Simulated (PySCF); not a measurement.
# Unknown compound

An unknown has the formula C₄H₁₀OSi₂. Its calculated NMR data are:

1H NMR (400 MHz, computed): δ 7.45 (m, 1H), 7.27 (m, 1H), 6.73 (m, 1H), 5.37 (d, 2H), 4.46 (m, 1H), 4.39 (m, 1H), 4.11 (d, 3H).

13C{1H} NMR (computed): δ 161.2, 156.6, 151.7, 95.1.

- shieldings: GIAO PBE0/pcSseg-1
- GFN2-xTB structure
- run in PySCF 2.14
- no solvent, one computed conformer, non-relativistic, equivalent nuclei averaged

Referencing at the same level of theory: 1H, 13C against TMS.

Problem. Which of these isomers gave the spectra?
A. C=CO[SiH2]/C=C\[SiH3]
B. C=CO/C([SiH3])=C\[SiH3]
C. C=C[SiH2]C(=C)O[SiH3]
D. O=CC/C=C\[SiH2][SiH3]
E. [SiH3][SiH2]O[C@]12C[C@H]1C2

Solution. A. 

- Rings plus π bonds: 2 (no ring in the answer).
- 4 carbon signals for 4 carbons: no two carbons are equivalent.
- Carbon types of the structure: 3 × CH, 1 × CH2, leaving 5 H on heteroatoms.
- δC 161.2, 151.7: alkene CH; the olefinic region.
- δC 156.6: alkene carbon bearing oxygen; an sp2 carbon further deshielded by the attached heteroatom.
- δC 95.1: β carbon of an enol-ether or enamine type C=C; the O or N lone pair pushes π density onto this β carbon and shields it.
- δH 7.45, 7.27: hydrogen on an alkene CH; a vinylic proton, deshielded by the sp2 carbon and the C=C anisotropy.
- δH 6.73: hydrogen on an alkene carbon bearing oxygen; olefinic region.

The others: C=CO/C([SiH3])=C\[SiH3] would give 6 signals for carbon-bound and other non-exchanging H, not 7; [SiH3][SiH2]O[C@]12C[C@H]1C2 would give 3 carbon signals, not 4; O=CC/C=C\[SiH2][SiH3] would give 6 signals for carbon-bound and other non-exchanging H, not 7; C=C[SiH2]C(=C)O[SiH3] has carbons computed at 169.6, 145.4, 139.4, 108.5, with a different DEPT pattern.

Shifts are as computed. Against solution values, carbons near 30 ppm lie about +3 ppm off and those near 130 ppm about +5 ppm (rms about the fit 2.1 ppm; single classes can miss by 10 ppm). Of 1328 compounds with measured shifts, 309 miss one by over three times the rms of a fit or turn the order of signals round; such compounds aren't used in these exercises. Signals without a measured value on file couldn't be tested in this way; 1H shifts scatter by 0.2 ppm about their fit, and single ones miss by 0.5 ppm. No couplings were computed; multiplicities are counted from neighbouring protons, with m where these are inequivalent, close in shift, in a saturated or five-membered ring or joined by F or P, and br s for small geminal =CH2 splittings.

Run times: 5 timed runs behind this (PBE0/pcSseg-1 NMR shielding; inputs of 17 atoms) took 23 to 51 s of wall time each (median 27 s), on one thread of various Arm Neoverse processors. The hosts were shared with other jobs.
